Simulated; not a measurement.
Ionisation ladder of molybdenum, from Mo to Mo5+. Each ion is in the ground configuration listed by NIST, and IE = E(next ion) - E(this ion). Calculated with a radial shooting solver on a logarithmic mesh with Libxc functionals: Dirac Kohn-Sham, PBEsol, spin-unpolarised, spherical densities, finite nucleus; open shells are shared between the two j in proportion to 2j + 1; Fermi nuclear charge, rms radius 4.4091 fm.

\begin{tabular}{lrrrrrrr}
species & configuration & E (hartree) & IE, Delta-SCF (eV) & <r> HOMO (bohr) & IE, NIST (eV) & kind & error (eV) \\ \hline
Mo & [Kr] 4d5 5s1 & -4046.96252 & 6.906 & 2.01 & 7.092 & exp. & -0.187 \\
Mo+ & [Kr] 4d5 & -4046.70874 & 15.455 & 1.90 & 16.2 & semi-emp. & -0.705 \\
Mo2+ & [Kr] 4d4 & -4046.14079 & 26.722 & 1.73 & 27.1 & semi-emp. & -0.408 \\
Mo3+ & [Kr] 4d3 & -4045.15878 & 39.470 & 1.61 & 40.3 & semi-emp. & -0.860 \\
Mo4+ & [Kr] 4d2 & -4043.70829 & 53.428 & 1.52 & 54.42 & semi-emp. & -0.989 \\
Mo5+ & [Kr] 4d1 & -4041.74484 & 68.427 & 1.45 & 68.827 & exp. & -0.400 \\
\end{tabular}

Reference values: NIST Atomic Spectra Database (exp. = measured, semi-emp. = semi-empirical, theory = theoretical value adopted there). Errors are taken from the NIST values before rounding. The ionisation energy per charge of the ion left behind rises most, in proportion, at Mo2+ ([Kr] 4d4), from 7.727 to 8.907 eV. Against the entries that are not theoretical the mean signed error is -2.2 % and the largest -4.4 %. Spin polarisation and multiplet splitting are left out, so open shells lie too high by an amount that depends on their filling. Sharing an open shell by 2j + 1 raises it above the true ground level by a part of the spin-orbit splitting, which enters the differences from NIST.

Beside tabulated values, note that spin-unpolarised runs miss the spin-polarisation part of the exchange energy of open shells.

Time and hardware: 7 timed runs behind this took 0.14 to 5.3 s of wall time each (median 0.15 s), on one thread (processor not recorded).
